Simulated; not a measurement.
Values are calculated unless marked as measured or tabulated.
Pa XIII, 79 electrons, occupied as [Xe] 4f14 5d10 6s1. Level of theory: non-relativistic Kohn-Sham, PBE, spin-polarised, spherical densities, point nucleus; open shells are filled with parallel spins first (spin-orbit coupling, left out, can overturn this in heavy ions); relativity is left out, which matters for an element this heavy (a radial shooting solver on a logarithmic mesh with Libxc functionals).

Radial electron density D(r) = 4 pi r^2 rho(r):

| r (bohr) | D(r) (e/bohr) | spin D(r) |
|---|---|---|
| 0.000973 | 5.419 | 0.00120 |
| 0.001124 | 7.032 | 0.00156 |
| 0.001298 | 9.086 | 0.00201 |
| 0.001499 | 11.68 | 0.00259 |
| 0.001731 | 14.94 | 0.00330 |
| 0.001999 | 18.98 | 0.00418 |
| 0.002309 | 23.93 | 0.00525 |
| 0.002666 | 29.91 | 0.00653 |
| 0.003055 | 36.58 | 0.00794 |
| 0.003528 | 44.78 | 0.00963 |
| 0.004074 | 54.11 | 0.0115 |
| 0.004705 | 64.40 | 0.0134 |
| 0.005434 | 75.33 | 0.0153 |
| 0.006275 | 86.42 | 0.0170 |
| 0.007247 | 96.97 | 0.0181 |
| 0.00837 | 106.2 | 0.0184 |
| 0.009589 | 112.8 | 0.0177 |
| 0.01107 | 117.0 | 0.0156 |
| 0.01279 | 118.0 | 0.0121 |
| 0.01477 | 116.2 | 0.00768 |
| 0.01706 | 112.8 | 0.00311 |
| 0.0197 | 109.8 | -0.0000781 |
| 0.02275 | 109.8 | -0.0000320 |
| 0.02628 | 115.0 | 0.00490 |
| 0.0301 | 125.2 | 0.0145 |
| 0.03477 | 140.3 | 0.0281 |
| 0.04015 | 155.9 | 0.0408 |
| 0.04637 | 166.7 | 0.0459 |
| 0.05355 | 168.6 | 0.0383 |
| 0.06185 | 161.6 | 0.0192 |
| 0.07142 | 150.8 | -0.000791 |
| 0.08249 | 144.1 | -0.00421 |
| 0.0945 | 146.5 | 0.0182 |
| 0.1091 | 156.2 | 0.0605 |
| 0.126 | 163.3 | 0.0901 |
| 0.1456 | 157.2 | 0.0755 |
| 0.1681 | 136.9 | 0.0248 |
| 0.1942 | 114.5 | -0.00497 |
| 0.2242 | 105.0 | 0.0397 |
| 0.259 | 111.3 | 0.131 |
| 0.2967 | 119.7 | 0.168 |
| 0.3426 | 115.1 | 0.0977 |
| 0.3957 | 92.47 | 0.00391 |
| 0.457 | 63.71 | 0.0466 |
| 0.5278 | 43.61 | 0.236 |
| 0.6095 | 36.51 | 0.363 |
| 0.7039 | 35.55 | 0.245 |
| 0.8129 | 32.27 | 0.0130 |
| 0.9314 | 24.92 | 0.0137 |
| 1.076 | 15.60 | 0.396 |
| 1.242 | 8.218 | 0.899 |
| 1.435 | 3.855 | 1.11 |
| 1.657 | 1.691 | 0.901 |
| 1.913 | 0.6785 | 0.511 |
| 2.21 | 0.2266 | 0.201 |
| 2.552 | 0.05622 | 0.0537 |
| 2.924 | 0.01051 | 0.0103 |
| 3.377 | 0.001133 | 0.00113 |

D(r) has 4 maxima, at r = 0.0125, 0.0515, 0.128, 0.309 bohr, and minima at 0.0212, 0.0852, 0.226 bohr, inside which lie 1.91, 11.44, 30.90 electrons.

The calculation behind this took 0.25 s on one thread (processor not recorded).
